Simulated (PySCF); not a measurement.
PySCF input:

```python
from pyscf import gto, scf, dft

mol = gto.M(
    atom='''
    C    -1.95560235    0.25337585    0.24701673
    C    -1.45253830   -1.01364114    0.29310163
    O    -0.12057268   -1.01670596    0.10939571
    C     0.26143443    0.30043605   -0.06351704
    C    -0.84492690    1.10282181    0.01611429
    C     1.63512761    0.64088639   -0.28432126
    O     2.60561422   -0.03822437   -0.35642888
    H    -2.98731377    0.53657440    0.36369533
    H    -1.91264689   -1.97544338    0.44438956
    H    -0.84133864    2.17503783   -0.08218574
    ''',
    basis='def2-tzvpd',
    charge=0,
    spin=1,
    verbose=4,
)

mf = dft.UKS(mol, xc='m062x').density_fit(auxbasis='def2-universal-jkfit')
mf.grids.level = 4
mf.conv_tol = 1e-9
mf.max_cycle = 100
mf.max_memory = 1500
mf.kernel()
if not mf.converged:
    mf = mf.newton()
    mf.kernel(mf.make_rdm1())
for _ in range(2):
    mo, _, stable, _ = mf.stability(return_status=True)
    if stable:
        break
    mf.kernel(mf.make_rdm1(mo, mf.mo_occ))
mf.analyze()
```

Task: Which total energy does the run end on?

Result: -342.69493 Eh (M06-2X/def2-TZVPD).

It need not be the lowest isomer of its formula.
